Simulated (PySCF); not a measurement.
Isomers of C10H15N. Level of theory: PySCF 2.14.0, PBE0-D3(BJ)/def2-SVP geometry optimisation, gas phase. Energies are electronic, without zero-point or thermal terms, for one conformer each. No frequencies were run at this level. Point groups hold within 0.08 Å.

**Question.** Rank from lowest to highest electronic energy at this level (kJ/mol).
A. `Cc1cccc(C)c1N(C)C`
B. `C12(C(N(C)C)=CC=C1)CCC2`
C. `[CH3:1][CH2:2][N:3]([CH3:4])[c:5]1[cH:6][cH:7][c:8]([CH3:9])[cH:10][cH:11]1` with C1–C2–N3–C4 88°, C2–N3–C5–C6 -3°
D. `[CH3:1][CH2:2][CH:3]([CH2:4][CH3:5])[c:6]1[cH:7][cH:8][n:9][cH:10][cH:11]1` with C1–C2–C3–C4 175°, C2–C3–C4–C5 -175°, C2–C3–C6–C7 116° (4-(3-pentyl)pyridine)

**Answer.** D (0.0), C (16.2), A (35.4), B (200.4).

As drawn, the lowest has an aromatic ring, which the highest lacks; the highest has a four-membered ring, a C=C bond outside aromatic rings and a quaternary carbon, which the lowest lacks.

```tsv
SMILES	E (Eh)	E rel (kJ/mol)	dipole (D)	point group	A, B, C (MHz)
CCC(CC)c1ccncc1	-444.02772	0.0	2.68	–	1437, 854.1, 677.0
CCN(C)c1ccc(C)cc1	-444.02156	16.2	1.76	C1	2452, 636.2, 531.6
Cc1cccc(C)c1N(C)C	-444.01423	35.4	0.89	C1	1476, 1096, 711.4
CN(C)C1=CC=CC12CCC2	-443.95140	200.4	1.98	C1	1528, 1128, 740.0
```

Time and hardware: 4 timed runs behind this (PBE0-D3(BJ)/def2-SVP geometry optimisation; inputs of 26 atoms) needed 2.5 to 6.4 min of wall time each, on 1 to 2 threads of various AMD EPYC and Intel Xeon processors. The hosts were shared with other jobs.
